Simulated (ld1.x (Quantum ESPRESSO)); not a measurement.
Pseudopotential generation for Gd (Z = 64): PAW, PBE, scalar-relativistic.

| Property | Result |
| --- | --- |
| Element | Gd |
| Generator | ld1.x (Quantum ESPRESSO) 7.5 |
| Type | PAW |
| Functional | PBE |
| Relativity | scalar-relativistic |
| Frozen core | [Kr] 4d10 |
| Valence charge | 18 |
| Reference configuration | 4f7 5s2 5p6 5d1 6s1.75 6p0 (charge +0.25) |
| Partial waves | 5s (bound): rcut 1.80, rcutus 2.35 bohr; 6s (bound): rcut 1.80, rcutus 2.35 bohr; 5p (bound): rcut 2.70, rcutus 2.95 bohr; 6p (bound, empty): rcut 2.70, rcutus 2.95 bohr; 5d (bound): rcut 2.45, rcutus 2.95 bohr; 5d channel at 2.55 Ry: rcut 2.45, rcutus 2.95 bohr; 4f (bound): rcut 0.55, rcutus 0.75 bohr; 4f channel at 1.9 Ry: rcut 0.55, rcutus 0.75 bohr |
| Local potential | all-electron potential smoothed inside 2.25 bohr (lloc = -1) |
| Core correction | Bessel-smoothed model core inside 0.75 bohr |
| Augmentation charge | PSQ, inside the norm-conserving radii |

All-electron outer shells of the reference configuration (PBE, scalar-relativistic, ld1.x):

```csv
shell,level (eV),outermost node (bohr),outermost maximum (bohr)
4p,-277.86,0.29,0.54
4d,-149.18,0.27,0.56
5s,-51.21,0.65,1.20
5p,-28.73,0.70,1.35
4f,-10.16,–,0.56
6s,-5.35,1.60,3.33
5d,-3.90,0.79,1.95
6p,-2.36,1.92,4.39
```

(1) Does the generator finish with these settings?

## Answers

(1) No. ld1.x (Quantum ESPRESSO) 7.5 stopped with "new_paw_hamiltonian: negative rho": the spherical valence density built from the smooth waves and the augmentation charge turned negative at some radius.

Time and hardware: the run behind this lasted 0.21 s of wall time on one thread (processor not recorded).
